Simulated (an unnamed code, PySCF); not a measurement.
CH4BClO (SMILES COBCl), singlet, at a GFN2-xTB geometry, with bond 6-5 at 1.8 times its length. Base run: PySCF with CASSCF(4,4)/6-31G.

Input for PySCF:
```python
from pyscf import gto, scf, mcscf
import numpy

mol = gto.Mole()
mol.atom = '''
    B    -0.44041029   -0.04213688    0.32881871
    H    -1.42908407   -0.41104560    0.85668744
    Cl    0.29831524    1.41848148    0.84281684
    O     0.16285589   -0.68613245   -0.65953372
    C    -0.27143629   -1.89627379   -1.23113805
    H    -0.59036133   -1.59654126   -3.14654395
    H     0.52157582   -2.63681981   -1.11204122
    H    -1.18741196   -2.25917727   -0.75827558
'''
mol.basis = '6-31g'
mol.verbose = 4
mol.build()

mf = scf.RHF(mol)
mf.kernel()
mc = mcscf.CASSCF(mf, 4, 4)
mc.fix_spin_(ss=0.0)
mc.kernel()
occ = numpy.linalg.eigvalsh(mc.fcisolver.make_rdm1(mc.ci, mc.ncas, mc.nelecas))[::-1]
ss = mc.fcisolver.spin_square(mc.ci, mc.ncas, mc.nelecas)[0]
print('natural occupations', occ.round(4), ' <S^2>', round(ss, 4))
```

Programs used: unnamed code, PySCF; a row that names a program was run with it.

Variants of this job, named by their change:

| change | ΔE vs base (kcal/mol) | natural occupations | <S^2> of the state | outcome |
|---|---|---|---|---|
| base | 0.000 | 1.98 1.79 0.21 0.02 | 0.00 | converged |
| code = unnamed | -3.72 | - | - | converged |
| code = unnamed; correction = SC-NEVPT2, all electrons | [?] | - | - | converged |
| fix_spin_ = off | 0.000 | 1.98 1.79 0.21 0.02 | 0.00 | converged |
| orbitals = fixed (CASCI); correction = SC-NEVPT2 | [?] | 2.00 1.86 0.14 0.00 | 0.00 | converged |
| active space = 2 electrons, 3 orbitals | 9.41 | 1.79 0.20 0.00 | 0.00 | converged |
| conv_tol = 1e-5 | 0.000 | 1.98 1.79 0.21 0.02 | 0.00 | converged |
| orbitals = fixed (CASCI) | [?] | 2.00 1.86 0.14 0.00 | 0.00 | converged |
| active space = 6 electrons, 4 orbitals | - | - | - | not converged |
| active space = 4 electrons, 3 orbitals | 9.50 | 2.00 1.79 0.21 | 0.00 | converged |
| start = MP2 natural orbitals | -3.73 | 1.98 1.80 0.20 0.02 | 0.00 | converged |

Question: Complete the blanks.

Answer: 
- code = unnamed; correction = SC-NEVPT2, all electrons, ΔE vs base (kcal/mol): -175.3
- orbitals = fixed (CASCI); correction = SC-NEVPT2, ΔE vs base (kcal/mol): -173.9
- orbitals = fixed (CASCI), ΔE vs base (kcal/mol): 24.21

Active orbitals are taken around the Fermi level unless the row says otherwise; CASSCF can end in different local minima, and two programs can end on different orbitals. State-averaged rows give the lowest state.
